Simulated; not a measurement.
Results of a calculation; reference values are marked as such.
Polarisability of neutral technetium, [Kr] 4d5 5s2, at imaginary frequency. Level of theory: scalar-relativistic Kohn-Sham, LB94 model potential, spin-polarised, spherical densities, finite nucleus; open shells are filled with parallel spins first (spin-orbit coupling, left out, can overturn this in heavy ions); Fermi nuclear charge, rms radius 4.4112 fm (a radial shooting solver on a logarithmic mesh with Libxc functionals). Response by self-consistent Sternheimer equations with the Hartree and adiabatic LDA kernel, the relativistic mass of each level held fixed and spin-orbit coupling left out.

w (hartree)  alpha1(iw) (bohr^3)
0.00266                    60.99
0.0143                     60.66
0.0360                     58.91
0.0697                     54.06
0.118                      45.31
0.186                      34.32
0.280                      23.98
0.413                      15.97
0.605                      10.37
0.892                      6.532
1.35                       3.886
2.12                       2.071
3.59                      0.9161
6.94                      0.3103
17.5                     0.07017

Static values: alpha1 = 61.00 bohr^3 (9.039 angstrom^3; uncoupled 118.8). C6 = 639.7, triple-dipole C9 = 27040 atomic units. One-pole (London) frequency 4 C6 / (3 alpha1^2) = 0.229 hartree, against 0.285 for minus the highest occupied eigenvalue. Recommended static value: 79 bohr^3 (Schwerdtfeger and Nagle, 2023 table).

Timing: the run behind this needed 1.8 s of wall time on one thread (processor not recorded).
